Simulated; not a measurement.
Results of a calculation; reference values are marked as such.
Pu III, 92 electrons, occupied as [Rn] 5f5 7p1 (not the ground configuration).

Code: a radial shooting solver on a logarithmic mesh with Libxc functionals. Model: scalar-relativistic Kohn-Sham, PBE, spin-unpolarised, spherical densities, point nucleus.

Energy parts (Ry):
| part | energy |
|---|---|
| total | -59140.2171 |
| kinetic | 70326.8453 |
| electron-nucleus | -150294.3087 |
| Hartree | 21807.5673 |
| exchange-correlation | -980.3210 |

Orbitals (lengths in bohr, moments of r in powers of bohr; r(max) is where P^2 peaks):
orbital,occ.,eigenvalue (Ry),r(max),<r>,<1/r>
1s,2,-8998.524,0.007795,0.01320,128.1
2s,2,-1697.533,0.04666,0.05542,30.17
2p,6,-1398.314,0.04016,0.05200,24.83
3s,2,-432.6367,0.1323,0.1431,11.09
3p,6,-350.0747,0.1357,0.1479,9.597
3d,10,-281.1632,0.1110,0.1347,8.882
4s,2,-112.6925,0.2942,0.3091,4.845
4p,6,-85.76751,0.3157,0.3340,4.233
4d,10,-59.59802,0.3186,0.3462,3.824
4f,14,-32.15878,0.2756,0.3404,3.483
5s,2,-26.33805,0.6080,0.6388,2.201
5p,6,-17.92732,0.6770,0.7205,1.891
5d,10,-9.31312,0.7620,0.8414,1.575
5f,5,-1.58453,0.9797,1.301,1.021
6s,2,-5.04021,1.287,1.399,0.9431
6p,6,-3.01257,1.539,1.718,0.7507
7p,1,-0.86018,3.938,4.273,0.2915

The highest occupied level is 7p at -11.703 eV. Summed over all electrons, <r^2> = 71.90 bohr^2, which gives a Langevin (diamagnetic) susceptibility term of -56.9 x 10^-6 cm^3/mol. The density falls to 0.001 e/bohr^3 at r = 4.73 bohr.

The calculation behind this took 0.22 s on one thread (processor not recorded).
